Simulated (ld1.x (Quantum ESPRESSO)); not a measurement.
Logarithmic derivatives: neptunium (Np), RRKJ

* Element: neptunium (Np)
* Generator: ld1.x (Quantum ESPRESSO) 7.5
* Type: norm-conserving RRKJ (Kleinman–Bylander form)
* Functional: LDA (PZ)
* Relativity: fully relativistic
* Frozen core: [Xe] 4f14 5d10 6s2
* Valence charge: 13
* Reference configuration: 5f4 6p6 6d1 7s0 7p0 (charge +2)
* Partial waves: 6p (bound): rc 2.40 bohr; 6d (bound): rc 3.20 bohr; 5f (bound): rc 1.20 bohr; 7s (bound, empty): rc 2.95 bohr
* Local potential: the s channel
* Core correction: a·sin(br)/r model core, default radius (core density twice the valence density)

Open shells are filled in proportion to 2j + 1 (rel_dist='average').

The phase is arctan(r·u′/u) with u = r·R(r), unwrapped; energies in Ry, scanned from -5 to 5 Ry. A pole is an energy at which the radial function vanishes at the test radius. The pseudo phase is shifted by a multiple of π to meet the all-electron one at the reference energy, and phase errors are pseudo minus all-electron; the curves can meet again beyond the range given. Levels narrower than the energy grid can be missing from the lists of poles.

| channel | radius (bohr) | reference energy (Ry) | poles, all-electron | poles, pseudo | unbroken range about the reference energy with phases within 0.05 rad | phase error 1 Ry above the reference energy (rad) |
| --- | --- | --- | --- | --- | --- | --- |
| s | 3.49 | -1.13 | -4.64, 0.19 | 0.03, 2.60 | -4.6 to 0.4 | -0.020 |
| p1/2 | 3.49 | -3.29 | -3.26, 1.02 | -3.26, 2.28 | below -1.6 | +0.015 |
| p3/2 | 3.49 | -2.58 | -2.48, 1.71 | -2.48, 2.80 | below -1.2 | +0.022 |
| d3/2 | 3.49 | -1.10 | -0.66, 3.51 | -0.65, 4.67 | below 0.3 | +0.020 |
| d5/2 | 3.49 | -1.05 | -0.55, 3.69 | -0.54, 4.80 | below 0.4 | +0.017 |
| f5/2 | 3.49 | -1.33 | -1.29, 1.78 | -1.29, 3.41 | below -0.7 | +0.122 |
| f7/2 | 3.49 | -1.26 | -1.22, 1.83 | -1.22, 3.45 | -1.3 to -0.6 | +0.137 |

Phases in the s channel:

```csv
E (Ry),all-electron,pseudo
-5.00,1.406,-1.728
-4.74,1.367,-1.734
-4.48,-1.721,-1.742
-4.22,-1.740,-1.750
-3.96,-1.753,-1.760
-3.70,-1.766,-1.772
-3.44,-1.780,-1.786
-3.18,-1.798,-1.803
-2.92,-1.820,-1.825
-2.66,-1.849,-1.855
-2.40,-1.889,-1.896
-2.14,-1.951,-1.958
-1.88,-2.056,-2.064
-1.62,-2.272,-2.281
-1.36,-2.837,-2.844
-1.10,-3.821,-3.821
-0.84,-4.312,-4.317
-0.58,-4.506,-4.517
-0.32,-4.606,-4.622
-0.06,-4.669,-4.692
0.20,-4.714,-4.748
0.46,-4.751,-4.804
0.72,-4.784,-4.873
0.98,-4.817,-4.995
1.24,-4.853,-5.380
1.50,-4.896,-7.037
1.76,-4.954,-7.590
2.02,-5.042,-7.731
2.28,-5.200,-7.800
2.54,-5.566,-7.846
2.80,-6.433,-7.883
3.06,-7.170,-7.918
3.32,-7.458,-7.958
3.58,-7.590,-8.008
3.84,-7.665,-8.088
4.10,-7.713,-8.253
4.36,-7.748,-8.807
4.62,-7.774,-10.180
4.88,-7.795,-10.643
```

Cost: the run behind this took 4.9 s of wall time on one thread (processor not recorded).
